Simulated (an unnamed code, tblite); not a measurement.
Two members of one family (Tetracyanoporphyrin complexes), computed with the unnamed code in the gas phase. The two geometries come from different levels. HOMO and LUMO are taken over both spins. Binding counts from free atoms in the multiplicity of their measured ground term, without zero-point energy. Names give formal oxidation states. The structures are stationary points that may keep the symmetry of their start. Remarks come from the PBE and PBE0 runs and from stability tests at other levels; not every state was tested.

First: CrCl tetracyanoporphyrin (quartet, charge 0, PBE-D4/def2-SVP geometry).

```
atom   x (Å)   y (Å)   z (Å)
  N1  -2.334   4.161  -3.731
  C2  -1.885   3.362  -2.997
  C3  -1.338   2.391  -2.097
  C4  -2.210   1.398  -1.607
  C5  -3.610   1.307  -1.951
  C6  -4.105   0.217  -1.284
  C7  -3.001  -0.346  -0.541
  N8  -1.851   0.390  -0.736
  C9  -3.099  -1.491   0.275
 C10  -4.378  -2.132   0.361
 N11  -5.427  -2.654   0.434
 C12  -2.040  -2.056   1.014
 C13  -2.169  -3.228   1.848
 C14  -0.930  -3.463   2.386
 C15  -0.059  -2.430   1.874
 N16  -0.750  -1.570   1.046
 C17   1.311  -2.324   2.188
 C18   1.864  -3.310   3.068
 N19   2.316  -4.115   3.792
 C20   2.180  -1.323   1.708
 C21   3.580  -1.232   2.052
 C22   4.075  -0.140   1.386
 C23   2.971   0.422   0.644
 N24   1.816  -0.301   0.856
 C25   3.072   1.561  -0.182
 C26   4.355   2.188  -0.284
 N27   5.407   2.705  -0.366
 C28   2.010   2.133  -0.911
 C29   2.139   3.305  -1.746
 C30   0.900   3.538  -2.284
 C31   0.029   2.505  -1.772
 N32   0.715   1.660  -0.925
 H33  -4.136   1.999  -2.619
 H34  -5.126  -0.182  -1.286
 H35  -3.097  -3.792   1.997
 H36  -0.620  -4.259   3.071
 H37   4.106  -1.922   2.721
 H38   5.094   0.261   1.391
 H39   3.066   3.871  -1.891
 H40   0.589   4.337  -2.968
Cr41   0.033  -0.085  -0.115
Cl42   0.535  -1.354  -1.820
```

| level | HOMO (eV) | LUMO (eV) | gap (eV) | binding per atom (eV) |
| --- | --- | --- | --- | --- |
| PBE-D4/def2-SVP | -5.89 | -4.64 | 1.25 | 6.10 |
| BLYP-D4/def2-SVP | -5.65 | -4.39 | 1.26 | 5.86 |
| r2SCAN-D4/def2-SVP | -6.51 | -4.75 | 1.76 | 5.78 |
| B3LYP-D4/6-31G | -6.84 | -4.13 | 2.71 | 5.51 |
| PBE0-D4/def2-SVP | -7.12 | -4.25 | 2.87 | 5.86 |

Metal–donor distances: 4 × N 2.04 Å, 1 × Cl 2.18 Å. Remarks: spin-contaminated (⟨S²⟩ up to 1.76) (doublet).

Second: MnCl tetracyanoporphyrin (quintet, charge 0, r2SCAN-D4/def2-SVP geometry).

```xyz
42

N    -2.367    5.534   -0.351
C    -1.905    4.466   -0.293
C    -1.334    3.158   -0.227
C    -0.096    3.022    0.418
C     0.629    4.117    1.005
C     1.771    3.588    1.532
C     1.730    2.176    1.259
N     0.592    1.844    0.568
C     2.733    1.274    1.646
C     3.852    1.798    2.362
N     4.769    2.228    2.940
C     2.718   -0.104    1.385
C     3.764   -1.009    1.783
C     3.387   -2.249    1.354
C     2.117   -2.085    0.698
N     1.724   -0.771    0.712
C     1.393   -3.139    0.119
C     1.956   -4.449    0.198
N     2.418   -5.518    0.259
C     0.158   -3.000   -0.532
C    -0.561   -4.096   -1.128
C    -1.704   -3.566   -1.655
C    -1.667   -2.155   -1.375
N    -0.521   -1.820   -0.700
C    -2.674   -1.255   -1.756
C    -3.801   -1.781   -2.457
N    -4.718   -2.210   -3.035
C    -2.655    0.125   -1.500
C    -3.695    1.031   -1.908
C    -3.319    2.271   -1.479
C    -2.053    2.106   -0.814
N    -1.652    0.794   -0.844
H     0.294    5.155    1.005
H     2.579    4.095    2.058
H     4.665   -0.717    2.321
H     3.912   -3.197    1.462
H    -0.223   -5.130   -1.135
H    -2.507   -4.072   -2.190
H    -4.592    0.742   -2.454
H    -3.839    3.221   -1.595
Mn   -0.103   -0.034    0.190
Cl   -1.174   -0.390    2.156
```

Question: Estimate how these quantities change from the first to the second (second minus first).

Answer: 
```tsv
level	Δ HOMO (eV)	Δ LUMO (eV)	Δ gap (eV)	Δ binding per atom (eV)
PBE-D4/def2-SVP	0.44	-0.07	-0.51	-0.02
BLYP-D4/def2-SVP	0.47	-0.22	-0.69	-0.03
r2SCAN-D4/def2-SVP	0.58	-0.20	-0.78	-0.01
B3LYP-D4/6-31G	0.29	-0.09	-0.38	-0.07
PBE0-D4/def2-SVP	0.17	-0.07	-0.24	-0.02
```

Metal–donor distances: 4 × N 2.04 Å, 1 × Cl 2.27 Å. The relaxed triplet lies at 0.27 eV (BLYP-D4/def2-SVP) to 0.70 eV (r2SCAN-D4/def2-SVP) from the quintet. Remarks: spin-contaminated (⟨S²⟩ up to 2.34) (triplet).

Time and hardware: 27 timed runs behind this (inputs of 42 atoms), on 1 to 2 threads of AMD EPYC 7R13, plus one NVIDIA H100 GPU for 21 of the runs. Among them: BLYP-D4/def2-SVP single point in the unnamed code (4 runs), 6 to 13 s each on one NVIDIA H100 GPU, with 2 threads; PBE-D4/def2-SVP single point in the unnamed code (4 runs), 6.5 to 14 s each on one NVIDIA H100 GPU, with 2 threads; PBE0-D4/def2-SVP single point in the unnamed code (3 runs), 10 to 13 s each on one NVIDIA H100 GPU, with 2 threads; B3LYP-D4/6-31G single point in the unnamed code (2 runs), 11 to 13 s each on one NVIDIA H100 GPU, with 2 threads; PBE-D4/def2-SVP relaxation in the unnamed code, 41 s on one NVIDIA H100 GPU, with 2 threads; r2SCAN-D4/def2-SVP relaxation in the unnamed code, 81 s on one NVIDIA H100 GPU, with 2 threads. The times give a sense of scale, and aren't a controlled comparison. The hosts and some GPUs were shared, so the times are rough. The unnamed code was a development build.
